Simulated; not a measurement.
# Ligand exchange: GeH3F + Sn(CH3)(SH) → GeH3(SH) + Sn(CH3)F

Species: GeH3F (fluorogermane) `[F][GeH3]`, singlet; Sn(CH3)(SH), singlet; GeH3(SH), singlet; Sn(CH3)F, singlet. The partners trade F for SH: Ge–F and Sn–SH bonds give way to Ge–SH and Sn–F.

Shapes, held fixed at every level: PBE0-D4/def2-TZVP. Flexible molecules stand in one conformer, not always the lowest. Programs: an electronic-structure code. The zero-point and thermal change to 298 K, harmonic and unscaled (PBE0-D4/def2-TZVP), is -1.7 kJ/mol.

```json
{"level": "HF/def2-TZVPP", "kind": "Hartree–Fock", "ΔH(298 K) (kJ/mol)": "+18.6", "less CCSD(T)/def2-TZVPP": "+2.4", "core time (sum over the molecules)": "–"}
{"level": "BHLYP-D4/def2-TZVPP", "kind": "global hybrid", "ΔH(298 K) (kJ/mol)": "+16.7", "less CCSD(T)/def2-TZVPP": "+0.5", "core time (sum over the molecules)": "14 s"}
{"level": "r2SCAN0-D4/def2-TZVPP", "kind": "global hybrid", "ΔH(298 K) (kJ/mol)": "+14.2", "less CCSD(T)/def2-TZVPP": "-2.0", "core time (sum over the molecules)": "23 s"}
{"level": "wB97X-V/def2-TZVPP", "kind": "range-separated hybrid", "ΔH(298 K) (kJ/mol)": "+7.5", "less CCSD(T)/def2-TZVPP": "-8.7", "core time (sum over the molecules)": "36 s"}
{"level": "MP2/def2-SVP", "kind": "perturbation theory", "ΔH(298 K) (kJ/mol)": "+22.1", "less CCSD(T)/def2-TZVPP": "+5.9", "core time (sum over the molecules)": "–"}
{"level": "CCSD(T)/def2-SVP", "kind": "coupled cluster or CI", "ΔH(298 K) (kJ/mol)": "+22.6", "less CCSD(T)/def2-TZVPP": "+6.4", "core time (sum over the molecules)": "12 s"}
{"level": "CCSD(T)/def2-TZVPP", "kind": "coupled cluster or CI", "ΔH(298 K) (kJ/mol)": "+16.2", "less CCSD(T)/def2-TZVPP": "0.0", "core time (sum over the molecules)": "2.3 min"}
```

The highest level, CCSD(T)/def2-TZVPP, gives ΔH(298 K) = +16.2 kJ/mol; the levels span +7.5 to +22.6. The column of differences is taken from that level and isn't an error. No measured value is set beside it here. For atoms past krypton def2 sets carry core potentials with scalar relativity. Relativity is left out for Ge unless named. Correlated rows may include outer-core shells of Ge, Sn, which these sets cover unevenly. Core time is wall time times threads, on shared x86 and Arm servers, and rough.

Wall-clock times with 5 to 7 atoms in the input: CCSD(T)/def2-SVP single point (4 runs), 1.1 to 1.8 s each; BHLYP-D4/def2-TZVPP single point (4 runs), 1.5 to 2 s each; r2SCAN0-D4/def2-TZVPP single point (4 runs), 2.3 to 3.5 s each; wB97X-V/def2-TZVPP single point (4 runs), 4 to 5.5 s each; CCSD(T)/def2-TZVPP single point (4 runs), 13 to 22 s each; PBE0-D4/def2-TZVP vibrational analysis (4 runs), 33 to 50 s each. They ran on 2 threads (processor not recorded). The times give a sense of scale, and aren't a controlled comparison. The program was a development build.
